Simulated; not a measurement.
Total energies of C$_{2}$H$_{7}$InO$_{2}$ (`C[CH2][In]([OH])[OH]`).

```xyz
12

C     1.078    0.100   -1.639
C     0.727   -0.843   -0.494
In   -0.634    0.002    0.923
O    -0.071    1.082    2.502
O    -2.617   -0.167    0.805
H     1.776   -0.379   -2.333
H     1.554    1.017   -1.285
H     0.197    0.389   -2.218
H     1.619   -1.132    0.064
H     0.262   -1.758   -0.866
H    -0.805    1.404    3.030
H    -3.085    0.286    1.511
```

Charge 0, multiplicity 1. Correlated methods include outer-core shells of In, which these sets cover unevenly. In: def2 effective core potential. The geometry is a stationary point of PBE0-D4/def2-TZVP. It is one conformer, not always the lowest. Basis def2-TZVPP.

RPA on PBE orbitals: Hartree–Fock energy of these orbitals -418.79864 Eh, correlation -1.74960 Eh (frozen core).

```tsv
functional	kind	energy without D4 (Eh)	D4 term (kJ/mol)
LDA (SPW92)	LDA	-418.98239	–
BLYP	GGA	-421.02805	-42.9
r2SCAN	meta-GGA	-421.08867	-5.0
PBE0	global hybrid, 25 % exact exchange	-420.87911	-17.0
r2SCANh	meta-GGA hybrid, 10 %	-421.06080	-5.4
r2SCAN0	meta-GGA hybrid, 25 %	-421.02080	-6.0
BHLYP	global hybrid, 50 %	-420.92916	-26.2
LC-ωPBE	long-range corrected hybrid	-421.03874	–
ωB97M-V	range-separated hybrid meta-GGA with VV10	-420.99360	–
B2PLYP	double hybrid	-420.75606	–
```

Give the same for PBE, revPBE, B97M-V, B3LYP, HSE06 (plane-wave form), CAM-B3LYP, ωB97X-V, PBE-QIDH. (An estimate is asked.)

The calculation gave: 
| functional | kind | energy without D4 (Eh) | D4 term (kJ/mol) |
| --- | --- | --- | --- |
| PBE | GGA | -420.87137 | -20.0 |
| revPBE | GGA | -421.11897 | -57.3 |
| B97M-V | meta-GGA with VV10 | -421.09532 | – |
| B3LYP | global hybrid, 20 % | -421.21560 | -32.1 |
| HSE06 (plane-wave form) | screened hybrid | -420.86595 | -16.0 |
| CAM-B3LYP | range-separated hybrid | -421.02518 | -17.4 |
| ωB97X-V | range-separated hybrid GGA with VV10 | -421.04563 | – |
| PBE-QIDH | double hybrid | -420.64695 | – |

B3LYP takes the VWN-RPA correlation (the form of Gaussian; ORCA's B3LYP/G). HSE06 is the plane-wave form, built on full-range PBE exchange. The double hybrids freeze the cores in their second-order part.

LC-ωPBE has ω = 0.4 bohr⁻¹.

Wall-clock times of runs on this molecule (12 atoms): LC-wPBE/def2-TZVPP single point, 3.3 s; PBE0-D4/def2-TZVPP single point, 3.8 s; wB97X-V/def2-TZVPP single point, 10 s; wB97M-V/def2-TZVPP single point, 15 s; PBE0-D4/def2-TZVP relaxation, 33 s; PBE0-D4/def2-TZVP vibrational analysis, 3.6 min. They ran on 4 threads of Arm Neoverse V1. The hosts were shared, and the program was a development build.
